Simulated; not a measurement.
Values are calculated unless marked as measured or tabulated.
Species: Ds. Configuration: [Hg] 5f14 6p5 6d9 7s2 (a chosen configuration; the ground configuration is not known). Level of theory: scalar-relativistic Kohn-Sham, BP86, spin-polarised, spherical densities, point nucleus; open shells are filled with parallel spins first (spin-orbit coupling, left out, can overturn this in heavy ions) (a radial shooting solver on a logarithmic mesh with Libxc functionals).

Normalised radial functions P(r) = r R(r), r in bohr:

```
   r/bohr * 7s up (the largest magnitude, 0.648, reaches the edge; | marks zero)
 0.002538                             |  *
  0.00407                             |  *
 0.006472                             | *
  0.01038                             *
   0.0165                           * |
  0.02625                         *   |
  0.04208                            *|
  0.06692                             |    *
   0.1073                             | *
   0.1706                      *      |
   0.2736                             | *
   0.4351                             |       *
    0.692                *            |
    1.109                           * |
    1.764                             |                          *
    2.829                             |                         *
    4.499                             |        *
    7.212                             |*
```

7s up: eigenvalue -9.174 eV, 6 radial nodes at r = 0.0105, 0.0459, 0.120, 0.259, 0.527, 1.14 bohr, <r> = 2.54 bohr, 90 % of the charge inside 3.73 bohr.

Time and hardware: the run behind this needed 0.58 s on one thread (processor not recorded).
